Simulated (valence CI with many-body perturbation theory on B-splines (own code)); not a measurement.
Results of a calculation; reference values are marked as such.
## Ac⁵⁸⁺: magnetic and hyperfine properties of the levels

Level of theory: relativistic CI+MBPT: three valence electrons over a frozen Dirac-Fock core [Ar] 3d10, radial functions for each j: 11 s, 11 p, 9 d, 7 f, 5 g, 2 h, 1 i, with the one-electron correlation potential Σ1 (screened to all orders), the two-electron term Σ2, the three-electron term Σ3, Breit, model QED; selected single and double excitations, second order for the rest (own B-spline code, finite nucleus).

The last digits are not significant, and no measured levels were compared; by estimate large intervals hold to a few tenths of a per cent, small ones and those within an open d or f shell to about a per cent.

A/g_I is the dipole constant over the nuclear g factor μ/I (μ in nuclear magnetons, uniformly magnetised nucleus), B/Q the quadrupole constant per barn. Both hold the static response of the core; the bare values leave it out. Large factors of s and p1/2 electrons are usually good to 5 to 10 %; those of open d and f shells near neutrality can be off by tens of per cent, and small factors of p3/2, d and f electrons come from cancelling terms and can be off by a factor of two or in sign, in half-filled shells by more. B is blank for J = 1/2, where it vanishes, and for nearly pure S terms. Energies count from the lowest level.

Levels are named by their leading jj configuration (3d3/2^4 stands for four electrons in 3d with j = 3/2), which in mixed levels can hold well under half, so a name can repeat and another be missing. Letters in brackets count levels of one name in rising energy.

| Level | E (eV) | g | A/g_I (MHz) | A/g_I bare | B/Q (MHz/b) | B/Q bare |
| --- | --- | --- | --- | --- | --- | --- |
| (4s^2 4p1/2) J=1/2 | 0.00 | 0.654 | 1540000 | 1500000 |  |  |
| (4s 4p1/2^2) J=1/2 | 138.34 | 2.092 | 4440000 | 4320000 |  |  |
| (4s^2 4p3/2) J=3/2 | 264.01 | 1.326 | 126000 | 121000 | 266000 | 259000 |
| (4s 4p1/2 4p3/2) J=3/2 [a] | 383.93 | 1.635 | 963000 | 936000 | 216000 | 210000 |
| (4s 4p1/2 4p3/2) J=5/2 | 395.32 | 1.339 | 1270000 | 1230000 | 221000 | 215000 |
| (4s 4p1/2 4p3/2) J=3/2 [b] | 410.60 | 1.001 | 65300 | 63200 | 142000 | 138000 |
| (4s 4p1/2 4p3/2) J=1/2 | 413.01 | 1.277 | -1750000 | -1710000 |  |  |
| (4s^2 4d3/2) J=3/2 | 480.76 | 0.804 | 48100 | 48700 | 46300 | 46000 |
| (4s^2 4d5/2) J=5/2 | 533.20 | 1.199 | 41600 | 41700 | 46600 | 46100 |
| (4p1/2^2 4p3/2) J=3/2 | 548.15 | 1.316 | 129000 | 126000 | 250000 | 244000 |
| (4s 4p1/2 4d3/2) J=3/2 [a] | 589.97 | 0.508 | -390000 | -378000 | 50300 | 49600 |
| (4s 4p1/2 4d3/2) J=5/2 | 600.56 | 1.023 | 1220000 | 1180000 | 25200 | 25400 |
| (4s 4p1/2 4d3/2) J=1/2 | 617.46 | 0.413 | -1890000 | -1830000 |  |  |
| (4s 4p1/2 4d3/2) J=3/2 [b] | 620.25 | 1.264 | 1210000 | 1180000 | 33000 | 32500 |
| (4s 4p3/2^2) J=5/2 | 654.91 | 1.439 | 993000 | 965000 | 52300 | 51000 |
| (4s 4p1/2 4d5/2) J=5/2 [a] | 655.18 | 1.361 | 424000 | 415000 | 48400 | 47800 |
| (4s 4p1/2 4d5/2) J=7/2 | 663.47 | 1.238 | 865000 | 843000 | 16400 | 16700 |
| (4s 4p1/2 4d5/2) J=5/2 [b] | 671.23 | 1.033 | -12600 | -10600 | 55200 | 54300 |
| (4s 4p1/2 4d5/2) J=3/2 | 673.44 | 1.110 | -1080000 | -1050000 | 21700 | 21600 |
| (4s 4p3/2^2) J=1/2 | 676.61 | 1.940 | 4480000 | 4360000 |  |  |
| (4s 4p3/2^2) J=3/2 | 680.81 | 1.195 | -740000 | -720000 | -38000 | -37100 |
| (4p1/2^2 4d3/2) J=3/2 | 749.74 | 0.780 | 63200 | 61900 | 48000 | 47600 |
| (4s^2 4f5/2) J=5/2 | 755.35 | 0.851 | 5360 | 6780 | 18200 | 16600 |
| (4s^2 4f7/2) J=7/2 | 772.53 | 1.139 | 17500 | 18200 | 17000 | 14700 |
| (4p1/2 4p3/2^2) J=3/2 | 807.33 | 1.440 | -151000 | -146000 | 16600 | 16200 |
| (4p1/2 4p3/2^2) J=5/2 | 808.94 | 1.179 | 423000 | 411000 | 15100 | 14800 |
| (4p1/2^2 4d5/2) J=5/2 | 812.73 | 1.191 | 4890 | 7510 | 40200 | 39700 |
| (4p1/2 4p3/2^2) J=1/2 | 819.06 | 0.657 | 1540000 | 1490000 |  |  |
| (4s 4p3/2 4d3/2) J=3/2 [a] | 865.01 | 1.293 | 537000 | 522000 | -4690 | -5070 |
| (4s 4p3/2 4d3/2) J=1/2 [a] | 865.19 | 2.253 | 2180000 | 2120000 |  |  |
| (4s 4p3/2 4d3/2) J=5/2 [a] | 865.43 | 1.239 | 654000 | 637000 | 94900 | 92300 |
| (4s 4p3/2 4d3/2) J=7/2 | 870.60 | 1.233 | 705000 | 686000 | 281000 | 274000 |
| (4s 4p1/2 4f5/2) J=5/2 [a] | 876.74 | 0.712 | -256000 | -248000 | 13300 | 11800 |
| (4s 4p1/2 4f5/2) J=7/2 | 885.13 | 1.000 | 829000 | 807000 | -11500 | -12300 |
| (4s 4p3/2 4d3/2) J=3/2 [b] | 885.76 | 0.979 | 181000 | 177000 | -143000 | -140000 |
| (4s 4p1/2 4f5/2) J=5/2 [b] | 891.01 | 1.057 | 579000 | 564000 | 36700 | 35000 |
| (4s 4p1/2 4f5/2) J=3/2 | 891.81 | 0.641 | -1170000 | -1140000 | -3040 | -3590 |
| (4s 4p3/2 4d3/2) J=5/2 [b] | 894.06 | 0.951 | -248000 | -241000 | 175000 | 171000 |
| (4s 4p3/2 4d3/2) J=1/2 [b] | 894.29 | 0.583 | 802000 | 782000 |  |  |
| (4s 4p1/2 4f7/2) J=7/2 [a] | 895.56 | 1.217 | 205000 | 201000 | 9890 | 7710 |

Problem. Take the isotope of mass number 227, with I = 3/2, μ = 1.1 μN and Q = 1.74 b. What is the hyperfine structure of (4s^2 4d3/2) J=3/2?

Solution. From the table A = 35300 MHz, B = 80600 MHz. Shifts from the centre of gravity in MHz: F = 0: -31600, F = 1: -76900, F = 2: -86900, F = 3: 99600.

Time and hardware: the calculation behind this took 81 s (wall time) on one thread of Intel Xeon 6975P-C (Granite Rapids). The host was shared, so the time is rough.
